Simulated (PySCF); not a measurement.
## Substituent effects on chemical shifts

Parent skeleton `[BH2:1][PH2:2]`; one hydrogen on atom 1 is replaced by X. Hydrogens on one atom are averaged.

Non-relativistic Hamiltonian, gas phase, one conformer, fast rotation and ring inversion assumed for equivalent nuclei. PBE0-D3(BJ)/def2-SVP structure; PBE0/pcSseg-1 with gauge-including orbitals; PySCF 2.14.

Scale: BF3·OEt2 for 11B (100.73 ppm); 31P (310.13 ppm) vs H3PO4; TMS for 1H (31.27 ppm) (reference shieldings calculated alike).

Parent (X = H): B1 87.4, P2 -145.8, H(B1) 8.46, H(P2) 3.91 ppm. Effects are Δδ = δ(X) − δ(H), positive for deshielding.

**Question.** Give Δδ (ppm) for X = OSiH3, OGeH3, vinyl, SSiH3, CH3, propynyl, OCH3, OCHF2, Cl.

**Answer.** 
| X | SMILES | B1 | P2 | H(B1) | H(P2) |
| --- | --- | --- | --- | --- | --- |
| OSiH3 | [SiH3]OBP | -27.8 | -75.6 | -2.02 | -1.44 |
| OGeH3 | PB[O][GeH3] | -28.6 | -74.3 | -1.90 | -1.59 |
| vinyl | C=CBP | -6.4 | -34.2 | -0.50 | -0.63 |
| SSiH3 | [SiH3]SBP | -9.1 | -46.3 | -0.50 | -0.74 |
| CH3 | CBP | +4.9 | -22.0 | -0.05 | -0.55 |
| propynyl | CC#CBP | -15.6 | -7.8 | -0.96 | -0.49 |
| OCH3 | COBP | -30.9 | -88.3 | -2.28 | -1.62 |
| OCHF2 | FC(F)OBP | -28.6 | -74.6 | -2.17 | -1.39 |
| Cl | PBCl | -3.4 | -25.2 | -0.69 | -0.59 |

**Question.** Which position responds most, and to which substituents?

**Answer.** P2: from -88.3 ppm with OCH3 to -7.8 ppm with propynyl.

Experimental scales use liquid or dissolved standards, which lie at an offset from isolated H3PO4.

Timing: 10 timed runs behind this (PBE0/pcSseg-1 NMR shielding; inputs of 6 to 11 atoms) took 2.1 to 17 s of wall time each (median 6.5 s), on one thread (processor not recorded).
